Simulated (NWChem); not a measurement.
C2H10BN; SMILES of its parts CBC.N

```xyz
14

B     -0.1148     0.0002    -0.4473
H      0.0170     0.0001    -1.6754
C     -0.7749    -1.3632     0.1162
H     -0.8254    -1.4002     1.2218
H     -0.2630    -2.2840    -0.2201
H     -1.8154    -1.4483    -0.2392
C     -0.7716     1.3652     0.1162
H     -0.8219     1.4024     1.2219
H     -1.8118     1.4528    -0.2391
H     -0.2573     2.2847    -0.2200
N      1.4565    -0.0018     0.0828
H      1.9550     0.8242    -0.2500
H      1.9529    -0.8291    -0.2499
H      1.4943    -0.0017     1.1043
```
Atoms are numbered in this order, from 1.

Geometry: optimised at PBE0/def2-SVP. No frequency run checked for a minimum.

Task: Give the principal values of the shielding tensors (ppm) of B1, C3, N11 from B3LYP/6-311G** (spherical d), GIAO (NWChem), with their diamagnetic and paramagnetic parts as GIAO splits them.

Result: 
```json
[
 {"atom": "B1", "σ11": "98.4", "σ22": "115.3", "σ33": "123.5", "isotropic": "112.4", "diamagnetic": "190.3", "paramagnetic": "-77.9"},
 {"atom": "C3", "σ11": "167.1", "σ22": "168.9", "σ33": "186.1", "isotropic": "174.0", "diamagnetic": "243.2", "paramagnetic": "-69.1"},
 {"atom": "N11", "σ11": "195.9", "σ22": "202.2", "σ33": "218.9", "isotropic": "205.7", "diamagnetic": "308.7", "paramagnetic": "-103.0"}
]
```
